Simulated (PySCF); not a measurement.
C4H13O2Si, charge +1, singlet, at a GFN2-xTB geometry. Base run: CAMB3LYP/STO-3G (PySCF).

Geometry (Å):
```xyz
20

C     -1.9293    -1.2591    -1.2485
O     -0.7118    -0.6912    -0.8083
Si    -0.2551     0.3254     0.3361
C     -0.6718     2.1509     0.1082
C     -0.1549    -0.3903     2.0819
O      1.5019     0.3777    -0.2687
C      2.2930    -0.7821    -0.5522
H     -1.7050    -1.8646    -2.1253
H     -2.3582    -1.8870    -0.4686
H     -2.6385    -0.4775    -1.5164
H     -1.7208     2.3351     0.3232
H     -0.1058     2.8007     0.7701
H     -0.4967     2.4814    -0.9147
H     -1.1369    -0.4314     2.5460
H      0.4724     0.2027     2.7425
H      0.2340    -1.4080     2.0808
H      2.0510     1.1100     0.0393
H      2.7659    -1.1643     0.3520
H      1.6174    -1.5283    -0.9597
H      3.0492    -0.5334    -1.2951
```
Charge +1, spin multiplicity 1.
All else is at PySCF's defaults.
Base energy -592.55252 Eh.

Variants of this job, named by their change:

| change | ΔE vs base (eV) | <S^2> | SCF cycles | outcome |
|---|---|---|---|---|
| base | 0.00 | 0.000 | 9 | converged |
| charge = 1; multiplicity = 5 | ? | ? | 28 | converged |
| charge = 0; multiplicity = 2; reference = restricted open-shell | 1.37 | 0.750 | 11 | converged |
| charge = 2; multiplicity = 2 | 12.20 | 0.754 | 16 | converged |
| charge = 0; multiplicity = 2 | 1.34 | 0.754 | 13 | converged |
| reference = unrestricted | 0.00 | 0.000 | 10 | converged |
| charge = 2; multiplicity = 4 | 21.01 | 3.754 | 21 | converged |
| charge = 2; multiplicity = 4; reference = restricted open-shell | ? | 3.750 | 19 | converged |
| charge = 1; multiplicity = 3 | - | - | 50 | not converged |
| charge = 2; multiplicity = 2; reference = restricted open-shell | 12.23 | 0.750 | 14 | converged |
| charge = 3; multiplicity = 1 | 32.93 | 0.000 | 15 | converged |

### Question
What belongs in the gaps?

### Answer

- charge = 1; multiplicity = 5, ΔE vs base (eV): 17.05
- charge = 1; multiplicity = 5, <S^2>: 6.008
- charge = 2; multiplicity = 4; reference = restricted open-shell, ΔE vs base (eV): 21.05

Open shells are given as the SCF converged; they aren't shown to be the lowest states, and a large step between rows can be another state.

All states are at the same geometry, so the differences are vertical. Another spin state of an ion may lie lower. Anions depend strongly on diffuse functions, and one that lies above the neutral species isn't bound at this level. A row whose <S^2> is well above S(S+1) is a mixture of spin states.
